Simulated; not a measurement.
Polarisabilities and homonuclear dispersion coefficients (atomic units). All-electron calculation, scalar-relativistic Kohn-Sham, LDA (Slater exchange, VWN5 correlation), spin-polarised, spherical densities, finite nucleus; open shells are filled with parallel spins first (spin-orbit coupling, left out, can overturn this in heavy ions); Fermi nuclear charge, rms radius of each element as measured or else 0.836 A^(1/3) + 0.57 fm. Program: a radial shooting solver on a logarithmic mesh with Libxc functionals. Response by self-consistent Sternheimer equations with the Hartree and adiabatic LDA kernel, the relativistic mass of each level held fixed and spin-orbit coupling left out. For heavy and open-shell atoms this level of theory can miss by tens of per cent. "Uncoupled" leaves out the induced potential. Quadrupole and octupole values are given only where no p, d or f shell is open.

species	configuration	alpha1 (bohr^3)	alpha1, uncoupled	alpha2 (bohr^5)	alpha3 (bohr^7)	C6	C8	recommended alpha1
Rf+	[Rn] 5f14 6d1 7s2	43.94	79.16	-	-	458.9	-	-
Am+	[Rn] 5f7 7s1	56.28	104.4	-	-	-	-	-
U+	[Rn] 5f3 7s2	77.62	151.6	-	-	-	-	-
Po+	[Hg] 6p3	25.74	40.51	-	-	-	-	-
He	[He]	1.657	1.807	3.576	18.62	1.864	21.43	1.38375 +/- 2e-05
Sc+	[Ar] 3d1 4s1	52.71	70.64	-	-	344.4	-	-
Eu3+	[Xe] 4f6	6.058	11.31	-	-	34.38	-	-
Eu	[Xe] 4f7 6s2	168.0	316.3	-	-	2613	-	184 +/- 20

Recommended values: Schwerdtfeger and Nagle, table of static dipole polarisabilities (2023 update), measured or computed.

Timing: 8 timed runs behind this took 0.12 to 6.5 s of wall time each (median 2 s), on one thread (processor not recorded).
